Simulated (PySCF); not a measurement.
PySCF input (HF/def2-TZVPD):

```python
from pyscf import gto, scf, dft

mol = gto.M(
    atom='''
    Mg    0.00000000    0.00000000    0.00000000
    Cl   -0.00000000   -0.00000000   -2.17569806
    Cl    0.00000000    0.00000000    2.17569806
    ''',
    basis='def2-tzvpd',
    charge=0,
    spin=0,
    verbose=4,
)

mf = scf.RHF(mol).density_fit(auxbasis='def2-universal-jkfit')
mf.conv_tol = 1e-9
mf.max_cycle = 100
mf.max_memory = 1500
mf.kernel()
if not mf.converged:
    mf = mf.newton()
    mf.kernel(mf.make_rdm1())
mf.analyze()
```

Output:

```
PySCF version 2.14.0

[INPUT] verbose = 4
[INPUT] num. atoms = 3
[INPUT] num. electrons = 46
[INPUT] charge = 0
[INPUT] spin (= nelec alpha-beta = 2S) = 0
[INPUT] symmetry False subgroup None
[INPUT] Mole.unit = angstrom
[INPUT] Symbol           X                Y                Z      unit          X                Y                Z       unit  Magmom
[INPUT]  1 Mg     0.000000000000   0.000000000000   0.000000000000 AA    0.000000000000   0.000000000000   0.000000000000 Bohr   0.0
[INPUT]  2 Cl     0.000000000000   0.000000000000  -2.175698060000 AA    0.000000000000   0.000000000000  -4.111473463148 Bohr   0.0
[INPUT]  3 Cl     0.000000000000   0.000000000000   2.175698060000 AA    0.000000000000   0.000000000000   4.111473463148 Bohr   0.0

nuclear repulsion = 134.380047676882
number of shells = 45
number of NR pGTOs = 200
number of NR cGTOs = 127
basis = def2-tzvpd
ecp = {}

******** <class 'pyscf.df.df_jk.DFRHF'> ********
method = DFRHF
initial guess = minao
damping factor = 0
level_shift factor = 0
DIIS = <class 'pyscf.scf.diis.CDIIS'>
diis_start_cycle = 1
diis_space = 8
diis_damp = 0
SCF conv_tol = 1e-09
SCF conv_tol_grad = None
SCF max_cycles = 100
direct_scf = False
Set gradient conv threshold to 3.16228e-05
Initial guess from minao.
******** <class 'pyscf.df.df.DF'> ********
auxbasis = def2-universal-jkfit
init E= -1118.76579815853
  HOMO = -0.461620905038575  LUMO = -0.0774276941962206  gap/eV = 10.45443
cycle= 1 E= -1118.75880929099  delta_E= 0.00699  |g|= 0.327  |ddm|= 1.52
  HOMO = -0.428717478566414  LUMO = -0.000941255775327221  gap/eV = 11.64038
cycle= 2 E= -1118.79537482238  delta_E= -0.0366  |g|= 0.152  |ddm|= 0.513
  HOMO = -0.452543089778432  LUMO = 0.0103619432791255  gap/eV = 12.59629
cycle= 3 E= -1118.80064638559  delta_E= -0.00527  |g|= 0.0215  |ddm|= 0.16
  HOMO = -0.451798949013848  LUMO = 0.0117295215559317  gap/eV = 12.61325
cycle= 4 E= -1118.80102368912  delta_E= -0.000377  |g|= 0.00663  |ddm|= 0.0439
  HOMO = -0.45099430994487  LUMO = 0.0115478258739046  gap/eV = 12.58641
cycle= 5 E= -1118.80106939197  delta_E= -4.57e-05  |g|= 0.00179  |ddm|= 0.0169
  HOMO = -0.450837644930636  LUMO = 0.0114347040607399  gap/eV = 12.57907
cycle= 6 E= -1118.80107260838  delta_E= -3.22e-06  |g|= 0.00041  |ddm|= 0.00515
  HOMO = -0.450897804921192  LUMO = 0.0113988003540904  gap/eV = 12.57973
cycle= 7 E= -1118.80107272649  delta_E= -1.18e-07  |g|= 9.18e-05  |ddm|= 0.000926
  HOMO = -0.450884807636717  LUMO = 0.0114078828102322  gap/eV = 12.57962
cycle= 8 E= -1118.80107273106  delta_E= -4.57e-09  |g|= 2.39e-05  |ddm|= 0.000112
  HOMO = -0.450887755637653  LUMO = 0.0114072599907544  gap/eV = 12.57969
cycle= 9 E= -1118.80107273147  delta_E= -4.09e-10  |g|= 4.26e-06  |ddm|= 4.95e-05
  HOMO = -0.450887096162946  LUMO = 0.0114074696129443  gap/eV = 12.57968
Extra cycle  E= -1118.80107273148  delta_E= -1.07e-11  |g|= 1.77e-06  |ddm|= 7.51e-06
converged SCF energy = -1118.80107273148
**** SCF Summaries ****
Total Energy =                       -1118.801072731480190
Nuclear Repulsion Energy =             134.380047676882128
One-electron Energy =                -1819.204764268349663
Two-electron Energy =                  566.023643859987374
Two-electron Coulomb Energy =          637.351306792549963
DFT Exchange-Correlation Energy =      -71.327662932562589
HOMO-LUMO gap [eV] =                    12.579675884276032
**** MO energy ****
MO #1   energy= -104.802458221032  occ= 2
MO #2   energy= -104.802457297456  occ= 2
MO #3   energy= -49.0996214708411  occ= 2
MO #4   energy= -10.5315545787326  occ= 2
MO #5   energy= -10.5315533563878  occ= 2
MO #6   energy= -7.99806361522665  occ= 2
MO #7   energy= -7.99806082737837  occ= 2
MO #8   energy= -7.99751141278035  occ= 2
MO #9   energy= -7.99751141278031  occ= 2
MO #10  energy= -7.99750901373041  occ= 2
MO #11  energy= -7.9975090137304   occ= 2
MO #12  energy= -3.83980926791866  occ= 2
MO #13  energy= -2.36050372287586  occ= 2
MO #14  energy= -2.36050372287581  occ= 2
MO #15  energy= -2.36020767803747  occ= 2
MO #16  energy= -1.05365188797703  occ= 2
MO #17  energy= -1.04950313245963  occ= 2
MO #18  energy= -0.508331861450451 occ= 2
MO #19  energy= -0.480808305883507 occ= 2
MO #20  energy= -0.454911847806769 occ= 2
MO #21  energy= -0.454911847806754 occ= 2
MO #22  energy= -0.450887096162959 occ= 2
MO #23  energy= -0.450887096162946 occ= 2
MO #24  energy= 0.0114074696129443 occ= 0
MO #25  energy= 0.0396692081558496 occ= 0
MO #26  energy= 0.0396692081558625 occ= 0
MO #27  energy= 0.0632959946442282 occ= 0
MO #28  energy= 0.0885085508620383 occ= 0
MO #29  energy= 0.103925737683589  occ= 0
MO #30  energy= 0.10392573768361   occ= 0
MO #31  energy= 0.109592444107153  occ= 0
MO #32  energy= 0.109592444107175  occ= 0
MO #33  energy= 0.11694017039588   occ= 0
MO #34  energy= 0.134155271633903  occ= 0
MO #35  energy= 0.149050417593176  occ= 0
MO #36  energy= 0.149050417593189  occ= 0
MO #37  energy= 0.163816409898486  occ= 0
MO #38  energy= 0.163816409898497  occ= 0
MO #39  energy= 0.253941539338077  occ= 0
MO #40  energy= 0.277262029416467  occ= 0
MO #41  energy= 0.277262029416474  occ= 0
MO #42  energy= 0.280080345694846  occ= 0
MO #43  energy= 0.286922090867205  occ= 0
MO #44  energy= 0.286922090867207  occ= 0
MO #45  energy= 0.316723441896617  occ= 0
MO #46  energy= 0.348973125740533  occ= 0
MO #47  energy= 0.348973125740553  occ= 0
MO #48  energy= 0.361598255731901  occ= 0
MO #49  energy= 0.361598255731912  occ= 0
MO #50  energy= 0.366176662302656  occ= 0
MO #51  energy= 0.366176662302675  occ= 0
MO #52  energy= 0.380458303989173  occ= 0
MO #53  energy= 0.397215770368359  occ= 0
MO #54  energy= 0.403875084025362  occ= 0
MO #55  energy= 0.505032868922266  occ= 0
MO #56  energy= 0.505032868922273  occ= 0
MO #57  energy= 0.641883473742766  occ= 0
MO #58  energy= 0.679039175421556  occ= 0
MO #59  energy= 0.679039175421558  occ= 0
MO #60  energy= 0.702257143027784  occ= 0
MO #61  energy= 0.702257143027816  occ= 0
MO #62  energy= 0.703429718876169  occ= 0
MO #63  energy= 0.703429718876188  occ= 0
MO #64  energy= 0.735639091279275  occ= 0
MO #65  energy= 0.815565062272032  occ= 0
MO #66  energy= 0.816067185532109  occ= 0
MO #67  energy= 0.816067185532128  occ= 0
MO #68  energy= 0.848388979662618  occ= 0
MO #69  energy= 0.848388979662625  occ= 0
MO #70  energy= 0.863229636647603  occ= 0
MO #71  energy= 0.863229636647621  occ= 0
MO #72  energy= 0.885094937904327  occ= 0
MO #73  energy= 0.885094937904395  occ= 0
MO #74  energy= 0.905973453026874  occ= 0
MO #75  energy= 0.995959300613341  occ= 0
MO #76  energy= 0.995959300613354  occ= 0
MO #77  energy= 1.04899314169124   occ= 0
MO #78  energy= 1.14460898683173   occ= 0
MO #79  energy= 1.38353902105583   occ= 0
MO #80  energy= 1.48432688660646   occ= 0
MO #81  energy= 2.12222994458088   occ= 0
MO #82  energy= 2.12222994458089   occ= 0
MO #83  energy= 2.25369045272845   occ= 0
MO #84  energy= 2.27309898350681   occ= 0
MO #85  energy= 2.27309898350685   occ= 0
MO #86  energy= 2.29045090866162   occ= 0
MO #87  energy= 2.29045090866166   occ= 0
MO #88  energy= 2.31353501758353   occ= 0
MO #89  energy= 2.31353501758356   occ= 0
MO #90  energy= 2.33674150438726   occ= 0
MO #91  energy= 2.33674150438727   occ= 0
MO #92  energy= 2.34085747016196   occ= 0
MO #93  energy= 2.38472363241838   occ= 0
MO #94  energy= 2.41399923476191   occ= 0
MO #95  energy= 2.41399923476193   occ= 0
MO #96  energy= 2.42852776423679   occ= 0
MO #97  energy= 2.42852776423683   occ= 0
MO #98  energy= 2.42852850577731   occ= 0
MO #99  energy= 2.42852850577734   occ= 0
MO #100 energy= 2.43065653782271   occ= 0
MO #101 energy= 2.43065653782272   occ= 0
MO #102 energy= 2.45434837602195   occ= 0
MO #103 energy= 2.45434837602196   occ= 0
MO #104 energy= 2.58305501553612   occ= 0
MO #105 energy= 2.58305501553613   occ= 0
MO #106 energy= 2.69420599121268   occ= 0
MO #107 energy= 2.69420599121273   occ= 0
MO #108 energy= 2.77423895333242   occ= 0
MO #109 energy= 2.80350736073802   occ= 0
MO #110 energy= 2.82412406480061   occ= 0
MO #111 energy= 2.82412406480063   occ= 0
MO #112 energy= 2.89398294143335   occ= 0
MO #113 energy= 3.19747534443584   occ= 0
MO #114 energy= 5.50606943647367   occ= 0
MO #115 energy= 6.93483288015725   occ= 0
MO #116 energy= 6.93483288015728   occ= 0
MO #117 energy= 6.9854961851737    occ= 0
MO #118 energy= 6.98549618517371   occ= 0
MO #119 energy= 7.27940769476422   occ= 0
MO #120 energy= 11.5863841432965   occ= 0
MO #121 energy= 11.5863841432966   occ= 0
MO #122 energy= 11.685030494056    occ= 0
MO #123 energy= 11.685030494056    occ= 0
MO #124 energy= 11.7155571725504   occ= 0
MO #125 energy= 11.8627895012386   occ= 0
MO #126 energy= 25.7780695725717   occ= 0
MO #127 energy= 25.9532349360097   occ= 0
 ** Mulliken pop on meta-lowdin orthogonal AOs  **
 ** Mulliken pop  **
pop of  0 Mg 1s           2.00000
pop of  0 Mg 2s           1.99997
pop of  0 Mg 3s           0.34642
pop of  0 Mg 4s           0.00489
pop of  0 Mg 5s           0.00017
pop of  0 Mg 2px          1.99998
pop of  0 Mg 2py          1.99998
pop of  0 Mg 2pz          1.99995
pop of  0 Mg 3px          0.00901
pop of  0 Mg 3py          0.00901
pop of  0 Mg 3pz          0.00932
pop of  0 Mg 4px          0.00073
pop of  0 Mg 4py          0.00073
pop of  0 Mg 4pz          0.00471
pop of  0 Mg 5px          0.00230
pop of  0 Mg 5py          0.00230
pop of  0 Mg 5pz          0.00345
pop of  0 Mg 6px          0.00002
pop of  0 Mg 6py          0.00002
pop of  0 Mg 6pz          0.00354
pop of  0 Mg 3dxy         0.00000
pop of  0 Mg 3dyz         0.00092
pop of  0 Mg 3dz^2        0.00124
pop of  0 Mg 3dxz         0.00092
pop of  0 Mg 3dx2-y2      0.00000
pop of  0 Mg 4dxy         0.00000
pop of  0 Mg 4dyz         0.00628
pop of  0 Mg 4dz^2        0.00384
pop of  0 Mg 4dxz         0.00628
pop of  0 Mg 4dx2-y2      0.00000
pop of  0 Mg 5dxy         0.00000
pop of  0 Mg 5dyz         0.00077
pop of  0 Mg 5dz^2        0.00122
pop of  0 Mg 5dxz         0.00077
pop of  0 Mg 5dx2-y2      0.00000
pop of  1 Cl 1s           2.00000
pop of  1 Cl 2s           1.99995
pop of  1 Cl 3s           1.94152
pop of  1 Cl 4s           0.00341
pop of  1 Cl 5s           0.00065
pop of  1 Cl 6s           0.00039
pop of  1 Cl 2px          1.99999
pop of  1 Cl 2py          1.99999
pop of  1 Cl 2pz          1.99999
pop of  1 Cl 3px          1.97791
pop of  1 Cl 3py          1.97791
pop of  1 Cl 3pz          1.84902
pop of  1 Cl 4px          0.00365
pop of  1 Cl 4py          0.00365
pop of  1 Cl 4pz          0.00095
pop of  1 Cl 5px          0.00019
pop of  1 Cl 5py          0.00019
pop of  1 Cl 5pz          0.00242
pop of  1 Cl 6px          0.00016
pop of  1 Cl 6py          0.00016
pop of  1 Cl 6pz          0.00060
pop of  1 Cl 7px          0.00010
pop of  1 Cl 7py          0.00010
pop of  1 Cl 7pz          0.00030
pop of  1 Cl 3dxy         0.00000
pop of  1 Cl 3dyz         0.00506
pop of  1 Cl 3dz^2        0.00966
pop of  1 Cl 3dxz         0.00506
pop of  1 Cl 3dx2-y2      0.00000
pop of  1 Cl 4dxy         0.00000
pop of  1 Cl 4dyz         0.00205
pop of  1 Cl 4dz^2        0.00106
pop of  1 Cl 4dxz         0.00205
pop of  1 Cl 4dx2-y2      0.00000
pop of  1 Cl 5dxy         0.00000
pop of  1 Cl 5dyz         0.00070
pop of  1 Cl 5dz^2        0.00032
pop of  1 Cl 5dxz         0.00070
pop of  1 Cl 5dx2-y2      0.00000
pop of  1 Cl 4f-3         0.00000
pop of  1 Cl 4f-2         0.00000
pop of  1 Cl 4f-1         0.00019
pop of  1 Cl 4f+0         0.00043
pop of  1 Cl 4f+1         0.00019
pop of  1 Cl 4f+2         0.00000
pop of  1 Cl 4f+3         0.00000
pop of  2 Cl 1s           2.00000
pop of  2 Cl 2s           1.99995
pop of  2 Cl 3s           1.94152
pop of  2 Cl 4s           0.00341
pop of  2 Cl 5s           0.00065
pop of  2 Cl 6s           0.00039
pop of  2 Cl 2px          1.99999
pop of  2 Cl 2py          1.99999
pop of  2 Cl 2pz          1.99999
pop of  2 Cl 3px          1.97791
pop of  2 Cl 3py          1.97791
pop of  2 Cl 3pz          1.84902
pop of  2 Cl 4px          0.00365
pop of  2 Cl 4py          0.00365
pop of  2 Cl 4pz          0.00095
pop of  2 Cl 5px          0.00019
pop of  2 Cl 5py          0.00019
pop of  2 Cl 5pz          0.00242
pop of  2 Cl 6px          0.00016
pop of  2 Cl 6py          0.00016
pop of  2 Cl 6pz          0.00060
pop of  2 Cl 7px          0.00010
pop of  2 Cl 7py          0.00010
pop of  2 Cl 7pz          0.00030
pop of  2 Cl 3dxy         0.00000
pop of  2 Cl 3dyz         0.00506
pop of  2 Cl 3dz^2        0.00966
pop of  2 Cl 3dxz         0.00506
pop of  2 Cl 3dx2-y2      0.00000
pop of  2 Cl 4dxy         0.00000
pop of  2 Cl 4dyz         0.00205
pop of  2 Cl 4dz^2        0.00106
pop of  2 Cl 4dxz         0.00205
pop of  2 Cl 4dx2-y2      0.00000
pop of  2 Cl 5dxy         0.00000
pop of  2 Cl 5dyz         0.00070
pop of  2 Cl 5dz^2        0.00032
pop of  2 Cl 5dxz         0.00070
pop of  2 Cl 5dx2-y2      0.00000
pop of  2 Cl 4f-3         0.00000
pop of  2 Cl 4f-2         0.00000
pop of  2 Cl 4f-1         0.00019
pop of  2 Cl 4f+0         0.00043
pop of  2 Cl 4f+1         0.00019
pop of  2 Cl 4f+2         0.00000
pop of  2 Cl 4f+3         0.00000
 ** Mulliken atomic charges  **
charge of    0Mg =      1.58127
charge of    1Cl =     -0.79063
charge of    2Cl =     -0.79063
Dipole moment(X, Y, Z, Debye): -0.00000, -0.00000, -0.00000
```
